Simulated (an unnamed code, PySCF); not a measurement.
Dimer: HF (SMILES F) (first 2 atoms) with C3H6O (SMILES CC(C)=O); geometry from B3LYP-D3(BJ)/def2-TZVP.
(charge 0, multiplicity 1):
```xyz
12

F      0.5477    -0.2664     0.3699
H     -0.0277    -0.2993     1.1296
C      1.3221     0.0352     3.5542
C     -0.1622    -0.2076     3.5815
C     -0.8264    -0.2789     4.9288
O     -0.8164    -0.3404     2.5616
H      1.5133     1.0649     3.8705
H      1.8285    -0.6143     4.2708
H      1.7240    -0.1113     2.5548
H     -1.9077    -0.2961     4.8191
H     -0.4988    -1.1887     5.4398
H     -0.5201     0.5624     5.5539
```

Basis-set superposition error: the interaction energy with monomers in their own basis, and in the dimer's basis (counterpoise).

Run with the unnamed code (Gaussian orbitals); PySCF for 6-31G* rows. Values without a source in brackets are computed.

| level | uncorrected (kJ/mol) | counterpoise (kJ/mol) | difference |
|---|---|---|---|
| HF/aug-cc-pVDZ | -42.8 | -40.9 | 1.9 |
| PBE/def2-TZVPPD | -49.2 | -48.9 | 0.3 |
| revPBE/def2-TZVPPD | -37.6 | -37.2 | 0.3 |
| B3LYP/6-31G* | -57.9 | -40.2 | 17.7 |
| B3LYP/def2-TZVPPD | -47.0 | -46.7 | 0.3 |
| CAM-B3LYP/def2-TZVPPD | -52.7 | -52.4 | 0.3 |
| wB97X-V/def2-TZVPPD | -50.8 | -50.5 | 0.3 |
| wB97M-V/def2-TZVPPD | -50.1 | -49.8 | 0.3 |
| B2PLYP/def2-TZVPPD | -47.8 | -46.5 | 1.3 |
| MP2/aug-cc-pVTZ | -48.6 | -44.8 | 3.7 |

The error is largest for B3LYP/6-31G* (17.7 kJ/mol) and smallest for wB97X-V/def2-TZVPPD (0.3 kJ/mol).

The unnamed code is a quantum-chemistry and plane-wave program.
